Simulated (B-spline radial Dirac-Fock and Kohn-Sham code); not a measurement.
## Scattering functions of Fm

System: the Fm atom, configuration [Rn] 5f10 6d2 7s2 (not the ground configuration).

Input of the calculation (task.json; shells as n, l, electrons):

```json
{"items": [{
  "Z": 100,
  "q": 0,
  "cfg": [[1, 0, 2], [2, 0, 2], [2, 1, 6], [3, 0, 2], [3, 1, 6], [3, 2, 10], [4, 0, 2], [4, 1, 6], [4, 2, 10], [4, 3, 14], [5, 0, 2], [5, 1, 6], [5, 2, 10], [5, 3, 10], [6, 0, 2], [6, 1, 6], [6, 2, 2], [7, 0, 2]],
  "A": 257,
  "rrms": 5.8852,
  "do": ["scatter"],
  "s": [0.0, 0.07, 0.08, 0.1, 0.13, 0.16, 0.2, 0.24, 0.3, 0.37, 0.46, 0.58, 0.71, 0.89, 1.1, 1.37, 1.7, 2.1, 2.61, 3.24, 4.03, 5.0, 6.2],
  "pz": [0, 0.1, 0.2, 0.3, 0.4, 0.5, 0.6, 0.8, 1.0, 1.2, 1.4, 1.6, 1.8, 2.0, 2.5, 3.0, 4.0, 5.0, 7.0, 10.0, 15.0, 20.0, 30.0, 40.0, 60.0, 100.0],
  "hv_scatter": [1000, 5000, 8047.8, 17479.3, 20000, 30000, 50000, 200000]
}]}
```

Run with: `python xray_run.py task.json out`

Calculated with a radial finite-basis atomic code, using Dirac-Fock densities. f₀ is the Fourier transform of the spherical electron density, S the Waller-Hartree incoherent function, and s = sin θ/λ. The electron scattering factor follows from the Mott-Bethe formula f_e = 0.023934 Å⁻¹·(Z − f₀)/s².

| s (Å⁻¹) | f₀ | S | f_e (Å) |
| --- | --- | --- | --- |
| 0 | 100.000 | 0.000 | – |
| 0.07 | 96.970 | 3.593 | 14.801 |
| 0.08 | 96.174 | 4.350 | 14.308 |
| 0.1 | 94.449 | 5.828 | 13.285 |
| 0.13 | 91.676 | 7.938 | 11.789 |
| 0.16 | 88.818 | 9.979 | 10.454 |
| 0.2 | 84.992 | 12.611 | 8.980 |
| 0.24 | 81.203 | 15.077 | 7.810 |
| 0.3 | 75.701 | 18.473 | 6.462 |
| 0.37 | 69.751 | 22.154 | 5.288 |
| 0.46 | 63.064 | 26.507 | 4.178 |
| 0.58 | 55.767 | 31.612 | 3.147 |
| 0.71 | 49.475 | 36.546 | 2.399 |
| 0.89 | 42.660 | 42.624 | 1.733 |
| 1.1 | 36.566 | 48.771 | 1.255 |
| 1.37 | 30.477 | 55.265 | 0.887 |
| 1.7 | 24.561 | 61.092 | 0.625 |
| 2.1 | 19.252 | 66.461 | 0.438 |
| 2.61 | 15.221 | 72.195 | 0.298 |
| 3.24 | 12.606 | 77.952 | 0.199 |
| 4.03 | 10.155 | 83.021 | 0.132 |
| 5 | 7.572 | 87.033 | 0.088 |
| 6.2 | 5.656 | 90.355 | 0.059 |

f₀ starts at the number of electrons, 100, and has fallen to half at s ≈ 0.70 Å⁻¹. The sum of ⟨r²⟩ over the electrons is 95.14 bohr². It fixes the forward electron scattering factor, f_e(0) = (a₀/3)Σ⟨r²⟩ = 16.782 Å.
